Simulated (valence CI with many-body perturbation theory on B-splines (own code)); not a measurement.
**Rf⁷²⁺: magnetic and hyperfine properties of the levels**

Computed by relativistic CI+MBPT: four valence electrons over a frozen Dirac-Fock core [Ar] 3d10, radial functions for each j: 11 s, 11 p, 9 d, 7 f, 5 g, 2 h, 1 i, with the one-electron correlation potential Σ1, the two-electron term Σ2, the three-electron term Σ3, Breit, model QED; selected CI, second order for the rest (own B-spline code, finite nucleus).

The last digits are not significant, and no measured levels were compared; by estimate large intervals hold to a few tenths of a per cent, small ones and those within an open d or f shell to about a per cent.

A/g_I is the dipole constant over the nuclear g factor μ/I (μ in nuclear magnetons, uniformly magnetised nucleus), B/Q the quadrupole constant per barn. Both hold the static response of the core; the bare values leave it out. Large factors of s and p1/2 electrons are usually good to 5 to 10 %; those of open d and f shells near neutrality can be off by tens of per cent, and small factors of p3/2, d and f electrons come from cancelling terms and can be off by a factor of two or in sign, in half-filled shells by more. B is blank for J = 1/2, where it vanishes, and for nearly pure S terms. Energies count from the lowest level. Levels with J = 0 are left out.

Levels are named by their leading jj configuration (3d3/2^4 stands for four electrons in 3d with j = 3/2), which in mixed levels can hold well under half, so a name can repeat and another be missing. Letters in brackets count levels of one name in rising energy.

| Level | E (eV) | g | A/g_I (MHz) | A/g_I bare | B/Q (MHz/b) | B/Q bare |
| --- | --- | --- | --- | --- | --- | --- |
| (4s^2 4p1/2 4p3/2) J=1 | 611.1 | 1.490 | -909000 | -892000 | 261000 | 255000 |
| (4s^2 4p1/2 4p3/2) J=2 | 617.6 | 1.157 | 1360000 | 1330000 | 500000 | 489000 |
| (4s 4p1/2^2 4p3/2) J=2 | 796.8 | 1.503 | 3180000 | 3100000 | 505000 | 494000 |
| (4s 4p1/2^2 4p3/2) J=1 | 819.4 | 1.116 | -2660000 | -2600000 | 280000 | 274000 |
| (4s^2 4p1/2 4d3/2) J=2 | 874.5 | 0.752 | 1280000 | 1260000 | 108000 | 107000 |
| (4s^2 4p1/2 4d3/2) J=1 | 906.4 | 0.842 | -1140000 | -1110000 | 55300 | 54700 |
| (4s^2 4p1/2 4d5/2) J=2 | 1008.9 | 1.281 | -711000 | -692000 | 72300 | 71000 |
| (4s^2 4p1/2 4d5/2) J=3 | 1011.0 | 1.101 | 831000 | 813000 | 79000 | 77700 |
| (4s 4p1/2^2 4d3/2) J=1 | 1062.2 | 0.468 | -2890000 | -2810000 | 48600 | 48100 |
| (4s 4p1/2^2 4d3/2) J=2 | 1069.0 | 1.107 | 3100000 | 3020000 | 94700 | 93900 |
| (4s 4p1/2^2 4d5/2) J=3 | 1192.3 | 1.330 | 2030000 | 1980000 | 78900 | 77500 |
| (4s 4p1/2^2 4d5/2) J=2 | 1205.5 | 1.038 | -1940000 | -1890000 | 63600 | 62500 |
| (4s^2 4p3/2^2) J=2 | 1234.0 | 1.316 | 220000 | 212000 | 19500 | 19100 |
| (4s^2 4p1/2 4f5/2) J=3 | 1287.9 | 0.813 | 812000 | 796000 | 29200 | 26100 |
| (4s^2 4p1/2 4f5/2) J=2 | 1299.1 | 0.879 | -763000 | -741000 | 17100 | 14900 |
| (4s^2 4p1/2 4f7/2) J=3 | 1332.0 | 1.194 | -548000 | -533000 | 19400 | 15000 |
| (4s^2 4p1/2 4f7/2) J=4 | 1332.6 | 1.074 | 608000 | 595000 | 17600 | 12700 |
| (4s 4p1/2 4p3/2^2) J=2 [a] | 1399.2 | 1.549 | 1860000 | 1810000 | 65400 | 63900 |
| (4s 4p1/2 4p3/2^2) J=3 | 1414.3 | 1.316 | 2930000 | 2850000 | 7210 | 7170 |
| (4s 4p1/2 4p3/2^2) J=1 [a] | 1436.6 | 1.302 | 2930000 | 2860000 | -356000 | -348000 |
| (4s 4p1/2 4p3/2^2) J=2 [b] | 1437.4 | 1.081 | 25700 | 22800 | -34200 | -33600 |
| (4s 4p1/2 4p3/2^2) J=1 [b] | 1440.5 | 1.331 | 1560000 | 1520000 | 293000 | 287000 |
| (4s 4p1/2^2 4f5/2) J=2 | 1477.0 | 0.649 | -1970000 | -1920000 | 9380 | 7220 |
| (4s 4p1/2^2 4f5/2) J=3 | 1479.6 | 1.053 | 2010000 | 1960000 | 14800 | 12100 |
| (4s^2 4p3/2 4d3/2) J=2 | 1512.6 | 1.050 | 98200 | 95800 | -13500 | -13200 |
| (4s^2 4p3/2 4d3/2) J=3 | 1514.5 | 1.069 | 194000 | 190000 | 598000 | 586000 |
| (4s^2 4p3/2 4d3/2) J=1 | 1515.8 | 1.086 | 218000 | 213000 | -247000 | -242000 |
| (4s 4p1/2^2 4f7/2) J=4 | 1517.2 | 1.246 | 1530000 | 1490000 | 5610 | 958 |
| (4s 4p1/2^2 4f7/2) J=3 | 1523.5 | 1.012 | -1460000 | -1420000 | 5990 | 1860 |
| (4s^2 4p3/2 4d5/2) J=4 | 1613.5 | 1.239 | 113000 | 110000 | 621000 | 608000 |
| (4p1/2^2 4p3/2^2) J=2 | 1621.8 | 1.303 | 325000 | 313000 | 24900 | 24400 |
| (4s^2 4p3/2 4d5/2) J=2 | 1623.0 | 1.216 | 70100 | 69800 | -342000 | -335000 |
| (4s^2 4p3/2 4d5/2) J=3 | 1640.7 | 1.213 | 122000 | 119000 | -43800 | -42400 |
| (4s^2 4p3/2 4d5/2) J=1 | 1646.6 | 1.071 | -51900 | -45200 | 80800 | 79200 |
| (4s 4p1/2 4p3/2 4d3/2) J=1 [a] | 1658.1 | 1.105 | 1070000 | 1050000 | -240000 | -235000 |

The run behind this took 3.1 min (wall time) on one thread of Arm Neoverse V2. The host was shared, so the time is rough.
